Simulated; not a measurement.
Np1.5+, configuration [Rn] 5f(up 2, down 2) 6d(up 0.5, down 0.5) 7s(up 0.5, down 0) (fractional occupations, a model configuration).

Method: scalar-relativistic Kohn-Sham, PBE, spin-polarised, spherical densities, finite nucleus; Fermi nuclear charge, rms radius 5.7436 fm; computed with a radial shooting solver on a logarithmic mesh with Libxc functionals.

Energy parts (Ry):
part                        energy
total                  -57495.7035
kinetic                 67830.0861
electron-nucleus      -145662.5977
Hartree                 21298.1756
exchange-correlation     -961.3676

Orbitals (lengths in bohr, moments of r in powers of bohr; r(90%) holds 90 % of the orbital's charge):
orbital  occ.  eigenvalue (Ry)  r(90%)
1s up       1        -8748.868  0.0249
1s down     1        -8748.868  0.0249
2s up       1        -1643.463  0.0882
2s down     1        -1643.463  0.0882
2p up       3        -1361.382  0.0862
2p down     3        -1361.382  0.0862
3s up       1        -417.0645   0.214
3s down     1        -417.0643   0.214
3p up       3        -338.9193   0.224
3p down     3        -338.9192   0.224
3d up       5        -271.9991   0.211
3d down     5        -271.9989   0.211
4s up       1        -107.5661   0.450
4s down     1        -107.5659   0.450
4p up       3        -82.03386   0.490
4p down     3        -82.03359   0.490
4d up       5        -56.64451   0.520
4d down     5        -56.64420   0.520
4f up       7        -29.87667   0.537
4f down     7        -29.87639   0.537
5s up       1        -24.62452   0.921
5s down     1        -24.62420   0.921
5p up       3        -16.68462    1.05
5p down     3        -16.68423    1.05
5d up       5         -8.40039    1.25
5d down     5         -8.39965    1.25
6s up       1         -4.37297    2.04
6s down     1         -4.37069    2.04
6p up       3         -2.47350    2.56
6p down     3         -2.46760    2.55
5f up       2         -1.02072    2.26
5f down     2         -1.01701    2.24
7s up     0.5         -0.91071    5.13
7s down     0         -0.88524    5.12
6d up     0.5         -0.81928    4.26
6d down   0.5         -0.79989    4.23

The highest occupied level is 6d down at -10.883 eV. The configuration is held as typed, so some empty levels lie below it. Summed over all electrons, <r^2> = 69.40 bohr^2, which gives a Langevin (diamagnetic) susceptibility term of -55 x 10^-6 cm^3/mol. The electron density at the nucleus is 7.466e+06 e/bohr^3 (large components only). Spin moment in Bohr magnetons: 0.5. The density falls to 0.001 e/bohr^3 at r = 4.40 bohr.

Timing: the calculation behind this took 0.39 s of wall time on one thread (processor not recorded).
